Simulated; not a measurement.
The same redistribution along the group Al, Ga, In.

Program: an electronic-structure code. Geometries: PBE0-D4/def2-TZVP. ΔE: electronic, gas phase. CCSD(T)/CBS adds triple-zeta CCSD(T) − MP2 to the extrapolated MP2 energy (def2 sets, frozen cores). Functionals use def2-TZVPP. def2 core potentials past Kr. For Br, Ga, In outer-core shells are correlated without core-valence functions, which leaves a few kJ/mol of doubt a bond. Scalar relativity is left out up to krypton. One conformer a species, not always the lowest.

| reaction | B2PLYP (kJ/mol) | CCSD/CBS(def2) (kJ/mol) |
| --- | --- | --- |
| `[OH][Al]([Cl])[O][SiH3]` + `C[SiH](C)Br` → `[OH][Al]([Cl])[Br]` + `C[SiH](C)O[SiH3]` | -11 | -12 |
| `[OH][Ga]([Cl])[O][SiH3]` + `C[SiH](C)Br` → `[OH][Ga]([Cl])[Br]` + `C[SiH](C)O[SiH3]` | -67 | -65 |
| `[OH][In]([Cl])[O][SiH3]` + `C[SiH](C)Br` → `[OH][In]([Cl])[Br]` + `C[SiH](C)O[SiH3]` | -107 | -104 |

Give the CCSD(T)/CBS values in the same order. (An estimate is asked.)

The program gave: -12, -63, -100 kJ/mol.

Largest T1 diagnostic: 0.015, for `[OH][In]([Cl])[O][SiH3]`.

Wall-clock times of runs on species here: PBE0-D4/def2-TZVP vibrational analysis (6 runs), 38 s to 4.5 min each. They ran on 2 to 4 threads of various Arm Neoverse and Intel Xeon processors (where recorded). Some shared hosts; development build.
